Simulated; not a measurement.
The numbers below are computed, except where a source is named.
Species: Ne+. Configuration: [He] 2s2 2p5 (the NIST ground configuration). Code: a radial shooting solver on a logarithmic mesh with Libxc functionals. Model: scalar-relativistic Kohn-Sham, BLYP, spin-unpolarised, spherical densities, point nucleus.

X-ray form factor f0, the Fourier transform of the density (f0(0) = 9):

sin(theta)/lambda (1/angstrom),f0 (electrons)
0.05,8.874
0.1,8.513
0.15,7.966
0.2,7.299
0.25,6.577
0.3,5.856
0.4,4.555
0.5,3.544
0.6,2.820
0.8,1.995
1,1.620
1.25,1.383
1.5,1.218
2,0.929

Run time: the run behind this took 0.06 s of wall time on one thread (processor not recorded).
